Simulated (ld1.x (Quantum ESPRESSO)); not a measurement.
## PBE TM dataset for W, fully relativistic all-electron reference.

```json
{
  "Element": "tungsten (W)",
  "Generator": "ld1.x (Quantum ESPRESSO) 7.5",
  "Type": "norm-conserving Troullier–Martins (Kleinman–Bylander form)",
  "Functional": "PBE",
  "Relativity": "fully relativistic",
  "Frozen core": "[Kr] 4d10 4f14 5s2",
  "Valence charge": "12",
  "Reference configuration": "5p6 5d4 6s2 6p0",
  "Partial waves": "6s (bound): rc 2.85 bohr; 5p (bound): rc 1.60 bohr; 5d (bound): rc 2.45 bohr",
  "Local potential": "the d channel",
  "Core correction": "Bessel-smoothed model core inside 1.65 bohr"
}
```

Open shells are filled in proportion to 2j + 1 (rel_dist='average').

All-electron outer shells of the reference configuration (PBE, scalar-relativistic, ld1.x):

```
shell  level (eV)  outermost node (bohr)  outermost maximum (bohr)
   5s      -79.07                   0.53                      0.96
   5p      -43.20                   0.57                      1.09
   4f      -33.21                      –                      0.43
   6s       -5.71                   1.28                      2.67
   5d       -4.48                   0.63                      1.49
   6p       -1.36                   1.54                      3.75
```

Q: Estimate the cutoffs (Ry, on a coarse ladder) from which the occupation-weighted sum of valence levels, in a spherical-Bessel basis at the reference potential, stays within 10 and 1 mRy of its value at 400 Ry.

A: 50 Ry and 90 Ry.

Q: Does the potential have ghost states?

A: Ghost state, extra bound levels that the all-electron valence spectrum of the same l lacks: s at -40.2 eV. A true bound ghost makes a file unfit for plane-wave use.

Q: Which valence shell sets the plane-wave cutoff?

A: 5p: its level needs 70 Ry to come within 1 mRy, against 30 Ry for 5d.

Q: Tests: 5p6 5d4 6s1 6p0; 5p6 5d4 6s0 6p0; 5p6 5d3 6s0 6p0; 5p6 5d4 6s1.5 6p0; 5p6 5d3 6s2 6p1; 5p6 5d5 6s1 6p0; 5p6 5d4 6s0 6p2. Which has the largest error in its energy relative to the reference configuration, and how large is it?

A: 5p6 5d4 6s0 6p2, with -75 meV (all-electron minus pseudo) on +9.18 eV.

Timing: the run behind this took 1.9 s of wall time on one thread (processor not recorded).
